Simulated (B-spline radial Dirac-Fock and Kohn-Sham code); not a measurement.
X-ray scattering factor of Te⁶⁺

System: the Te⁶⁺ ion in the configuration 1s2 2s2 2p6 3s2 3p6 3d10 4s2 4p6 4d9 5p1 (not the ground configuration).

These are calculated numbers from a radial atomic solver; the model is configuration-average Dirac-Fock orbitals. f₀ is the Fourier transform of the spherical electron density, S the Waller-Hartree incoherent function, and s = sin θ/λ.

```
s (Å⁻¹)      f₀       S
      0  46.000   0.000
   0.05  45.615   0.426
    0.1  44.515   1.556
   0.15  42.841   3.069
    0.2  40.772   4.708
   0.25  38.485   6.350
    0.3  36.119   7.956
   0.35  33.778   9.507
    0.4  31.534  10.992
   0.45  29.433  12.413
    0.5  27.509  13.780
    0.6  24.240  16.380
    0.7  21.714  18.786
    0.8  19.786  20.957
    0.9  18.269  22.863
      1  16.996  24.510
    1.1  15.852  25.934
    1.2  14.769  27.177
    1.4  12.704  29.290
    1.6  10.816  31.073
    1.8   9.206  32.620
      2   7.927  33.971
    2.5   5.983  36.660
      3   5.039  38.629
    3.5   4.387  40.115
      4   3.786  41.254
      5   2.720  42.793
      6   1.986  43.689
```

f₀ starts at the number of electrons, 46, and has fallen to half at s ≈ 0.65 Å⁻¹. The sum of ⟨r²⟩ over the electrons is 21.13 bohr².
